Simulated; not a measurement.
The einsteinium ion Es28+, 71 electrons, occupied as [Kr] 4d10 4f14 5s1 5p6 5d4 (not the ground configuration). Method: scalar-relativistic Kohn-Sham, BLYP, spin-polarised, spherical densities, finite nucleus; open shells are filled with parallel spins first (spin-orbit coupling, left out, can overturn this in heavy ions); Fermi nuclear charge, rms radius 5.85 fm (estimated from 0.836 A^(1/3) + 0.57 fm); computed with a radial shooting solver on a logarithmic mesh with Libxc functionals.

Unscreened Slater integrals over Kohn-Sham orbitals (eV). They are taken over the spin-up orbitals.

integral,value
"F0(5d,5d)",37.071
"F2(5d,5d)",19.680
"F4(5d,5d)",13.644
"F0(5d,5p)",38.484
"F2(5d,5p)",20.392
"G1(5d,5p)",25.701
"G3(5d,5p)",16.417
"F0(5d,5s)",39.976
"G2(5d,5s)",18.581
"F0(5d,4f)",46.148
"F2(5d,4f)",14.066
"F4(5d,4f)",7.1637
"G1(5d,4f)",4.0199
"G3(5d,4f)",4.3495
"G5(5d,4f)",3.6940
"F0(5p,5p)",40.157
"F2(5p,5p)",21.647
"F0(5p,5s)",41.947
"G1(5p,5s)",27.632
"F0(5p,4f)",49.070
"F2(5p,4f)",16.092
"G2(5p,4f)",4.8280
"G4(5p,4f)",4.5541
"F0(5s,5s)",44.151
"F0(5s,4f)",52.923
"G3(5s,4f)",6.1386
"F0(4f,4f)",81.094
"F2(4f,4f)",42.412
"F4(4f,4f)",27.534
"F6(4f,4f)",20.098

Derived for the open shells (J is the average intra-shell exchange parameter used in DFT+U). 5d: Racah B = F2/49 - 5 F4/441 = 0.2469 eV, C = 35 F4/441 = 1.083 eV, C/B = 4.39, F4/F2 = 0.693, J = (F2 + F4)/14 = 2.380 eV.

The calculation behind this took 0.35 s on one thread (processor not recorded).
